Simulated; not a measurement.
Results of a calculation; reference values are marked as such.
Fractional charge and spin in the 7p shell of moscovium: the spin-up occupation runs from 1 to 2 and the spin-down occupation from 0 to 1; the fullest corner is Mc, [Rn] 5f14 6d10 7s2 7p(up 2, down 1). Code: a radial shooting solver on a logarithmic mesh with Libxc functionals. Model: scalar-relativistic Kohn-Sham, PBE, spin-polarised, spherical densities, point nucleus. Energy (eV) minus the two flat planes that join the four corners (they meet along the diagonal where the two added fractions sum to one electron); zero is where a piecewise linear energy would lie.

down \ up       1     1.5       2
0           0.000  -0.882   0.000
0.5        -0.855   0.165  -0.744
1           0.000  -0.771   0.000

Corners above the fullest one (they belong to Mc+ and the next ion): (up 2, down 0) 6.802 eV, (up 1, down 1) 7.460 eV, (up 1, down 0) 21.443 eV. With half an added electron in each spin the energy lies 0.165 eV from the planes, and with half an added electron in spin up alone -0.882 eV. The planes are only a guide here: the flat-plane condition holds for ground states with one frontier orbital, while this shell is degenerate and averaged over m.

Run times: 9 timed runs behind this took 0.41 to 0.43 s of wall time each (median 0.42 s), on one thread (processor not recorded).
